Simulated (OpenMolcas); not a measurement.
V3+ with 6 ligands (cyanide (C-bound)) in octahedral coordination (Oh). A charge of +0.5 e stands 2.4 Å behind each ligand. Ligand basis ANO-RCC-VDZP.

- Program: OpenMolcas 26.06
- Method: CASSCF
- Basis: ANO-RCC-VDZP [5s4p2d1f]
- Scalar Hamiltonian: DKH2, point nucleus
- Active space: 2 electrons in 5 orbitals (3d)
- State averaging: 2S+1 = 3 even, 10 roots; 2S+1 = 1 even, 15 roots
- Spin-orbit coupling: RASSI with atomic mean-field integrals over the reference wave functions

All ligands move together. At R = 1.93 Å the first state of the same spin is 36099 cm-1, and at R = 2.02 Å it is 28294 cm-1.

Task: A third run gives 20607 cm-1. What distance was it run at?

Result: With a power law R^-n the two known points give n = -ln(28294 / 36099) / ln(2.02 / 1.93) = 5.35. Then R = 1.93 × (36099 / 20607)^(1/5.35) = 2.143 Å. The run was at 2.14 Å, so the estimate is off by +0.003 Å.

An orbital triplet at a regular site is open to Jahn-Teller coupling, which can distort the site and quench the lowest spin-orbit gaps and is left out. Without dynamic correlation the repulsion within the d shell is too large (B by tens of per cent), so at a given field states of lower spin stand too high. Ligand-to-metal charge-transfer states are missing. With cyanide B can be far above the real value. With no ligand orbital active B as a rule stays too high, so bands that hang on it stand too high and its fall with covalency is understated. No π* orbital is active, which lowers the field, and the bond length is a model value, so 10Dq can be off either way by tens of per cent, and charge-transfer states below the high d-d states are missing. The least metal-like active orbital is 80 % on the metal (Löwdin) and no ligand orbital is active, so the numbers are rough (holds for R = 1.93). The least metal-like active orbital is 82 % on the metal (Löwdin) and no ligand orbital is active, so the numbers are rough (holds for R = 2.02). The least metal-like active orbital is 85 % on the metal (Löwdin) and no ligand orbital is active, so the numbers are rough (holds for R = 2.14). No measured value stands beside these numbers; the geometry was imposed, not optimised, and the real ion may take another.

Cost: 3 timed runs behind this (inputs of 13 atoms) took 34 to 46 s of wall time each, on one thread of Arm Neoverse V1 or Arm Neoverse V2. Launch command: `OMP_NUM_THREADS=1 MOLCAS_MEM=2457 MOLCAS_PROJECT=a pymolcas a.inp > a.log`. The hosts were shared with other jobs, which can slow a run.
